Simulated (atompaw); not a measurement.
# Cutoff test, P, PAW (atompaw)

- Element: P
- Generator: atompaw 4.2.0.5
- Type: PAW
- Functional: PBE
- Relativity: scalar-relativistic
- Frozen core: [Ne]
- Valence charge: 5
- Reference configuration: 3s2 3p1 (charge +2)
- Partial waves: 3s (bound): rc 1.45 bohr; 3s channel at -1.3 Ry: rc 1.45 bohr; 3p (bound): rc 1.80 bohr; 3p channel at -1.35 Ry: rc 1.80 bohr
- Local potential: bessel scheme, radius 1.65 bohr
- Core correction: smooth core density matched at 1.50 bohr
- Augmentation charge: sinc compensation charge, radius 1.45 bohr; PAW radius 1.80 bohr; waves and projectors: custom polynom vanderbiltortho

The pseudo-atom Hamiltonian at the reference potential is diagonalised in spherical Bessel functions j_l(qr) that vanish at 20 bohr, with q² up to the cutoff. All-electron valence levels (Ry): 3s -2.4957, 3p -1.7842.

Q: How do the lowest levels (Ry) of each channel move with the cutoff, and are there ghosts?

A:

```json
{"cutoff (Ry)": "8", "s #1": "-2.3812", "p #1": "-1.7751", "d #1": "-0.7566", "d #2": "-0.3299", "f #1": "-0.2914", "f #2": "-0.1664", "Σ f·Δε (mRy)": "238.3"}
{"cutoff (Ry)": "10", "s #1": "-2.4149", "p #1": "-1.7823", "d #1": "-0.7629", "d #2": "-0.3321", "f #1": "-0.2916", "f #2": "-0.1666", "Σ f·Δε (mRy)": "163.7"}
{"cutoff (Ry)": "12", "s #1": "-2.4442", "p #1": "-1.7838", "d #1": "-0.7657", "d #2": "-0.3331", "f #1": "-0.2917", "f #2": "-0.1667", "Σ f·Δε (mRy)": "103.5"}
{"cutoff (Ry)": "15", "s #1": "-2.4665", "p #1": "-1.7839", "d #1": "-0.7666", "d #2": "-0.3335", "f #1": "-0.2917", "f #2": "-0.1668", "Σ f·Δε (mRy)": "58.9"}
{"cutoff (Ry)": "18", "s #1": "-2.4861", "p #1": "-1.7840", "d #1": "-0.7670", "d #2": "-0.3336", "f #1": "-0.2918", "f #2": "-0.1668", "Σ f·Δε (mRy)": "19.6"}
{"cutoff (Ry)": "21", "s #1": "-2.4920", "p #1": "-1.7841", "d #1": "-0.7670", "d #2": "-0.3336", "f #1": "-0.2918", "f #2": "-0.1668", "Σ f·Δε (mRy)": "7.6"}
{"cutoff (Ry)": "25", "s #1": "-2.4945", "p #1": "-1.7842", "d #1": "-0.7670", "d #2": "-0.3336", "f #1": "-0.2918", "f #2": "-0.1668", "Σ f·Δε (mRy)": "2.5"}
{"cutoff (Ry)": "30", "s #1": "-2.4954", "p #1": "-1.7842", "d #1": "-0.7670", "d #2": "-0.3336", "f #1": "-0.2918", "f #2": "-0.1668", "Σ f·Δε (mRy)": "0.8"}
{"cutoff (Ry)": "35", "s #1": "-2.4954", "p #1": "-1.7842", "d #1": "-0.7670", "d #2": "-0.3336", "f #1": "-0.2918", "f #2": "-0.1668", "Σ f·Δε (mRy)": "0.8"}
{"cutoff (Ry)": "40", "s #1": "-2.4955", "p #1": "-1.7842", "d #1": "-0.7670", "d #2": "-0.3336", "f #1": "-0.2918", "f #2": "-0.1668", "Σ f·Δε (mRy)": "0.6"}
{"cutoff (Ry)": "400", "s #1": "-2.4958", "p #1": "-1.7842", "d #1": "-0.7670", "d #2": "-0.3336", "f #1": "-0.2918", "f #2": "-0.1668", "Σ f·Δε (mRy)": "0.0"}
```

Result: no extra level below or beside the all-electron valence levels (s, p, d, f tested); 10 mRy is reached at 21 Ry and 1 mRy at 30 Ry.

The atompaw run behind this needed 0.7 s on one thread (processor not recorded).
